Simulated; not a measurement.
A nudged elastic band was laid between two geometries of GaH3O + H2 (7 atoms, charge 0, multiplicity 1).

Method: UKS PBE0-D4/def2-SVP.

```yaml
movable_images: 7
climbing_image: yes
spring: 5.0 eV/Å²
optimiser: quadratic models (default)
start_path: through a guess of the saddle point
force_threshold: 0.03 eV/Å
iteration_limit: 60
end_points: relaxed
```

First end point:

```xyz
7
Properties=species:S:1:pos:R:3
Ga -0.599 -0.552 0.231
O -1.098 1.029 -0.446
H -0.654 -1.715 -0.805
H -0.232 -0.623 1.754
H 1.668 0.348 -0.629
H 2.017 -0.241 -0.291
H -1.102 1.754 0.187
```

Last end point:

```xyz
7
Properties=species:S:1:pos:R:3
Ga 0.100 -0.915 0.284
O -0.376 1.040 -0.550
H -0.667 -1.838 -0.731
H -0.543 -0.601 1.695
H 0.392 1.410 -1.003
H 1.669 -0.750 0.136
H -0.576 1.653 0.169
```

(1) Which bonds break or form, and what moves?

(2) What energy profile does the band end with?

(3) What is the geometry of the highest image?

(4) What are the harmonic wavenumbers there?

## Answers

(1) Bonds broken: H5–H6. Bonds formed: Ga1–H6, O2–H5. GaH3O + H2 becomes GaH5O.

(2) The forces met the threshold. The highest image is number 3 of 0 to 8, 17.5 kcal/mol above the first end and 23.6 kcal/mol above the last; the last end lies 6.1 kcal/mol below the first. A vibrational analysis at the climbing image gives one clearly imaginary mode, 1177i cm⁻¹: a first-order saddle point. The orbitals stay closed-shell, which can raise the energy where a bond breaks towards radicals; this wasn't checked here.

| image | path coordinate (Å) | energy (kcal/mol) | H5–H6 (Å) | Ga1–H6 (Å) | O2–H5 (Å) |
| --- | --- | --- | --- | --- | --- |
| 0 | 0.00 | 0.0 | 0.76 | 2.69 | 2.85 |
| 1 | 0.50 | 0.7 | 0.77 | 2.51 | 2.37 |
| 2 | 1.00 | 6.0 | 0.79 | 2.17 | 1.87 |
| 3 | 1.50 | 17.5 | 0.99 | 1.85 | 1.33 |
| 4 | 1.92 | 3.8 | 1.43 | 1.67 | 1.02 |
| 5 | 2.34 | -3.5 | 1.94 | 1.60 | 0.97 |
| 6 | 2.76 | -5.8 | 2.48 | 1.59 | 0.97 |
| 7 | 3.18 | -5.8 | 2.97 | 1.58 | 0.97 |
| 8 | 3.59 | -6.1 | 2.76 | 1.58 | 0.97 |

(3) 
```xyz
7
Properties=species:S:1:pos:R:3
Ga -0.221 -0.741 0.228
O -0.471 1.037 -0.554
H -0.612 -1.854 -0.786
H -0.267 -0.720 1.789
H 0.793 0.625 -0.477
H 1.436 -0.094 -0.273
H -0.658 1.747 0.073
```

(4) 1177i, 425, 456, 540, 616, 701, 731, 760, 906, 1347, 1764, 1924, 2007, 2035, 3878 cm⁻¹.

Run time: 2.4 min on 2 threads of Arm Neoverse V1 (shared host), peak memory 0.18 GiB.
